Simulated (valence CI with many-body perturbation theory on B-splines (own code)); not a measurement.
## E1 transitions of Bk64+

Computed by valence CI with perturbative core correlation (CI+MBPT): five valence electrons over a frozen Dirac-Fock core [Ar] 3d10, a basis of 11 s, 11 p, 10 d, 8 f, 5 g, 2 h functions for each j, with the one-electron correlation potential Σ1 (screened to all orders), the two-electron term Σ2, the three-electron term Σ3, Breit, model QED; selected single and double excitations, second order for the rest, scaled by the run's own slope (own B-spline code, finite nucleus).

No measured spectrum was set against this ion. As an estimate, large intervals hold to a few tenths of a per cent, small ones and those within an open d or f shell to about a per cent. Among the levels kept, up to 2100 cm⁻¹ of a level comes from second order outside the variational space, and about a tenth of that is noise between levels of different J, which matters for small intervals.

Lines 151 to 200 of 501 in falling wavelength, among levels below 97.138 Ry, chosen from the strongest by gf and those to the six lowest levels. Wavelengths and rates use the calculated energies. Electric multipoles are in the length gauge, E1 and E2 with the static RPA response of the core. Weak lines are less certain than strong ones. Lines between different terms over intervals too small for the method are left out, as are lines whose strength nearly cancels. Where a level lies close to another of its J and parity, the split of strength between their lines is uncertain. The highest levels of a list are the least certain.

Levels are named by their leading jj configuration (3d3/2^4 stands for four electrons in 3d with j = 3/2), which in mixed levels can hold well under half, so a name can repeat and another be missing. Letters in brackets count levels of one name in rising energy.

```
λ vac (Å)                               Upper                               Lower   A (s⁻¹)  S (a.u.) with core polarisation  S without
    39.67  (4s^2 4p1/2 4p3/2 4d5/2) J=7/2 [a]          (4s^2 4p1/2 4p3/2^2) J=5/2  2.42e+09                         5.96e-04   6.21e-04
    39.66  (4s^2 4p1/2 4p3/2 4d5/2) J=3/2 [a]          (4s^2 4p1/2 4p3/2^2) J=1/2  6.19e+09                         7.62e-04   7.94e-04
    39.37  (4s 4p1/2^2 4d3/2 4d5/2) J=7/2 [b]  (4s 4p1/2^2 4p3/2 4d3/2) J=5/2 [b]  2.14e+11                         5.16e-02   5.38e-02
    39.34          (4s 4p1/2^2 4d5/2^2) J=5/2  (4s 4p1/2^2 4p3/2 4d5/2) J=3/2 [b]  4.59e+11                         8.27e-02   8.61e-02
    39.32  (4s 4p1/2^2 4p3/2 4d5/2) J=3/2 [a]          (4s 4p1/2^2 4p3/2^2) J=3/2  3.37e+11                         4.04e-02   4.20e-02
    39.25  (4s 4p1/2^2 4p3/2 4f7/2) J=5/2 [b]  (4s 4p1/2^2 4p3/2 4d5/2) J=5/2 [a]  1.37e+11                         2.46e-02   2.55e-02
    38.99  (4s 4p1/2^2 4d3/2 4d5/2) J=5/2 [b]  (4s 4p1/2^2 4p3/2 4d3/2) J=5/2 [b]  1.91e+11                         3.34e-02   3.48e-02
    38.82  (4s 4p1/2^2 4d3/2 4d5/2) J=3/2 [b]  (4s 4p1/2^2 4p3/2 4d3/2) J=1/2 [b]  1.20e+11                         1.38e-02   1.44e-02
    38.76          (4s 4p1/2^2 4d5/2^2) J=9/2  (4s 4p1/2^2 4p3/2 4d5/2) J=7/2 [b]  5.57e+11                         1.60e-01   1.67e-01
    38.66          (4s^2 4p3/2^2 4d5/2) J=1/2                (4s^2 4p3/2^3) J=3/2  3.60e+11                         2.05e-02   2.14e-02
    38.64          (4s 4p1/2^2 4d5/2^2) J=3/2  (4s 4p1/2^2 4p3/2 4d5/2) J=5/2 [b]  2.38e+11                         2.70e-02   2.82e-02
    38.58          (4s^2 4p1/2 4d5/2^2) J=3/2      (4s^2 4p1/2 4p3/2 4d5/2) J=1/2  6.87e+11                         7.79e-02   8.12e-02
    38.54          (4s 4p1/2^2 4d5/2^2) J=7/2  (4s 4p1/2^2 4p3/2 4d5/2) J=5/2 [b]  1.60e+12                         3.63e-01   3.78e-01
    38.47      (4s 4p1/2 4p3/2^2 4d5/2) J=3/2            (4s 4p1/2 4p3/2^3) J=5/2  2.33e+11                         2.62e-02   2.73e-02
    38.44      (4s^2 4p1/2 4d3/2 4d5/2) J=7/2      (4s^2 4p1/2 4p3/2 4d3/2) J=7/2  2.21e+11                         4.96e-02   5.17e-02
    38.42  (4s 4p1/2^2 4d3/2 4d5/2) J=7/2 [a]      (4s 4p1/2^2 4p3/2 4d3/2) J=7/2  1.21e+11                         2.70e-02   2.81e-02
    38.40  (4s^2 4p1/2 4p3/2 4d5/2) J=3/2 [a]          (4s^2 4p1/2 4p3/2^2) J=5/2  7.21e+10                         8.06e-03   8.42e-03
    38.36  (4s 4p1/2 4p3/2^2 4d5/2) J=1/2 [a]        (4s 4p1/2 4p3/2^3) J=3/2 [a]  3.69e+11                         2.06e-02   2.14e-02
    38.24          (4s^2 4p1/2 4d5/2^2) J=5/2  (4s^2 4p1/2 4p3/2 4d5/2) J=3/2 [b]  7.07e+11                         1.17e-01   1.22e-01
    38.24  (4s^2 4p1/2 4d3/2 4f5/2) J=3/2 [a]          (4s^2 4p1/2 4d3/2^2) J=3/2  1.75e+11                         1.93e-02   2.01e-02
    38.22          (4s 4p1/2^2 4d5/2^2) J=3/2  (4s 4p1/2^2 4p3/2 4d5/2) J=3/2 [b]  4.24e+11                         4.67e-02   4.87e-02
    38.20  (4s 4p1/2 4p3/2^2 4d5/2) J=7/2 [b]            (4s 4p1/2 4p3/2^3) J=5/2  1.05e+11                         2.31e-02   2.41e-02
    38.17          (4s^2 4p1/2 4d5/2^2) J=7/2  (4s^2 4p1/2 4p3/2 4d5/2) J=7/2 [b]  1.08e+11                         2.38e-02   2.48e-02
    38.09  (4s^2 4p1/2 4p3/2 4f5/2) J=5/2 [b]  (4s^2 4p1/2 4p3/2 4d3/2) J=3/2 [b]  1.32e+11                         2.17e-02   2.26e-02
    38.06  (4s^2 4p1/2 4p3/2 4d5/2) J=5/2 [a]          (4s^2 4p1/2 4p3/2^2) J=5/2  4.45e+11                         7.27e-02   7.58e-02
    38.06  (4s^2 4p1/2 4p3/2 4f5/2) J=7/2 [a]  (4s^2 4p1/2 4p3/2 4d3/2) J=5/2 [b]  6.39e+10                         1.39e-02   1.45e-02
    38.03  (4s^2 4p1/2 4p3/2 4f5/2) J=5/2 [a]  (4s^2 4p1/2 4p3/2 4d3/2) J=5/2 [b]  1.04e+11                         1.69e-02   1.76e-02
    38.03  (4s 4p1/2^2 4d3/2 4d5/2) J=5/2 [b]  (4s 4p1/2^2 4p3/2 4d3/2) J=3/2 [b]  2.66e+11                         4.32e-02   4.51e-02
    38.03          (4s^2 4p1/2 4d5/2^2) J=9/2  (4s^2 4p1/2 4p3/2 4d5/2) J=7/2 [b]  1.77e+12                         4.81e-01   5.01e-01
    38.00      (4s 4p1/2^2 4d3/2 4d5/2) J=1/2  (4s 4p1/2^2 4p3/2 4d3/2) J=1/2 [b]  6.73e+11                         3.64e-02   3.80e-02
    37.99      (4s^2 4p1/2 4d3/2 4d5/2) J=9/2      (4s^2 4p1/2 4p3/2 4d3/2) J=7/2  2.58e+11                         6.99e-02   7.29e-02
    37.90          (4s^2 4p1/2 4d5/2^2) J=7/2  (4s^2 4p1/2 4p3/2 4d5/2) J=5/2 [b]  2.02e+12                         4.34e-01   4.53e-01
    37.81          (4s 4p1/2^2 4d5/2^2) J=3/2      (4s 4p1/2^2 4p3/2 4d5/2) J=1/2  5.95e+11                         6.35e-02   6.62e-02
    37.81      (4s 4p1/2^2 4d3/2 4d5/2) J=9/2      (4s 4p1/2^2 4p3/2 4d3/2) J=7/2  1.07e+11                         2.85e-02   2.97e-02
    37.80          (4s^2 4p1/2 4d5/2^2) J=5/2  (4s^2 4p1/2 4p3/2 4d5/2) J=7/2 [b]  2.59e+11                         4.15e-02   4.33e-02
    37.78  (4s 4p1/2^2 4d3/2 4d5/2) J=3/2 [b]  (4s 4p1/2^2 4p3/2 4d3/2) J=3/2 [b]  3.15e+11                         3.36e-02   3.50e-02
    37.70  (4s^2 4p1/2 4p3/2 4f5/2) J=5/2 [b]  (4s^2 4p1/2 4p3/2 4d3/2) J=5/2 [b]  1.53e+11                         2.43e-02   2.53e-02
    37.63          (4s^2 4p1/2 4d5/2^2) J=3/2  (4s^2 4p1/2 4p3/2 4d5/2) J=5/2 [b]  1.66e+11                         1.75e-02   1.82e-02
    37.63          (4s^2 4p3/2^2 4d5/2) J=9/2      (4s 4p1/2^2 4p3/2 4d3/2) J=7/2  7.92e+10                         2.08e-02   2.17e-02
    37.60          (4s 4p1/2^2 4d5/2^2) J=9/2  (4s 4p1/2^2 4p3/2 4d5/2) J=7/2 [a]  1.12e+12                         2.95e-01   3.07e-01
    37.56      (4s^2 4p1/2 4d3/2 4f5/2) J=1/2  (4s 4p1/2^2 4p3/2 4d5/2) J=3/2 [b]  3.10e+11                         1.62e-02   1.69e-02
    37.51  (4s^2 4p1/2 4p3/2 4d5/2) J=3/2 [a]          (4s^2 4p1/2 4p3/2^2) J=3/2  6.05e+11                         6.31e-02   6.58e-02
    37.50  (4s 4p1/2 4p3/2^2 4d5/2) J=5/2 [a]        (4s 4p1/2 4p3/2^3) J=3/2 [a]  1.24e+11                         1.94e-02   2.02e-02
    37.49          (4s 4p1/2^2 4d5/2^2) J=1/2  (4s 4p1/2^2 4p3/2 4d5/2) J=3/2 [b]  7.99e+11                         4.16e-02   4.33e-02
    37.49  (4s 4p1/2^2 4d3/2 4d5/2) J=7/2 [a]  (4s 4p1/2^2 4p3/2 4d3/2) J=5/2 [a]  3.55e+11                         7.38e-02   7.69e-02
    37.49      (4s^2 4p1/2 4d3/2 4d5/2) J=7/2  (4s^2 4p1/2 4p3/2 4d3/2) J=5/2 [a]  3.35e+11                         6.97e-02   7.27e-02
    37.44  (4s 4p1/2^2 4p3/2 4d5/2) J=5/2 [a]          (4s 4p1/2^2 4p3/2^2) J=5/2  6.51e+11                         1.01e-01   1.05e-01
    37.35      (4s^2 4p1/2 4d3/2 4d5/2) J=5/2  (4s^2 4p1/2 4p3/2 4d3/2) J=3/2 [a]  2.79e+11                         4.30e-02   4.48e-02
    37.29  (4s 4p1/2^2 4d3/2 4d5/2) J=5/2 [a]  (4s 4p1/2^2 4p3/2 4d3/2) J=3/2 [a]  4.12e+11                         6.32e-02   6.59e-02
    37.24  (4s^2 4p1/2 4d3/2 4d5/2) J=3/2 [b]  (4s^2 4p1/2 4p3/2 4d3/2) J=1/2 [b]  2.82e+11                         2.88e-02   3.00e-02
```

Run time: the calculation behind this took 4.8 min (wall time) on one thread of Arm Neoverse V1. The host was shared, so the time is rough.
